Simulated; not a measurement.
Consider the redistribution: `P[SeH]` + `C[Si](C)(C)O` → `C[Si](C)(O)P` + `C[SeH]`.

Gas-phase electronic energies from the program, PBE0-D4/def2-TZVP geometries. CCSD(T)/CBS adds triple-zeta CCSD(T) − MP2 to the extrapolated MP2 energy (def2 sets, frozen cores). For Se outer-core shells are correlated without core-valence functions, which leaves a few kJ/mol of doubt a bond. Scalar relativity is left out up to krypton. One conformer a species, not always the lowest.

```csv
species,CCSD(T)/CBS(def2) energy (Eh)
`P[SeH]`,-2743.44381
`C[Si](C)(C)O`,-484.52812
`C[Si](C)(O)P`,-786.79678
`C[SeH]`,-2441.15625
```

(1) Work out ΔE.

Largest T1 diagnostic among the species: 0.012.

Answers

(1) ΔE = (-786.79678) + (-2441.15625) − (-2743.44381) − (-484.52812) = 0.01890 Eh = +49.6 kJ/mol.

At CCSD(T), def2-SVP lies −3.6 kJ/mol from the extrapolated value and def2-TZVPP −3.8 kJ/mol. Leaving LDA and LC-ωPBE aside and taking each functional with its dispersion term where it has one, the values, not all of them listed here, spread over 7.8 kJ/mol, from revPBE-D4 to BHLYP-D4.

Wall-clock times of runs on species here: PBE0-D4/def2-TZVP vibrational analysis (4 runs), 38 s to 3.8 min each. They ran on 2 to 4 threads of Arm Neoverse V2 or Intel Xeon Platinum 8259CL (where recorded), plus one NVIDIA H100 GPU for one of the runs. Some shared hosts and GPUs; development build.
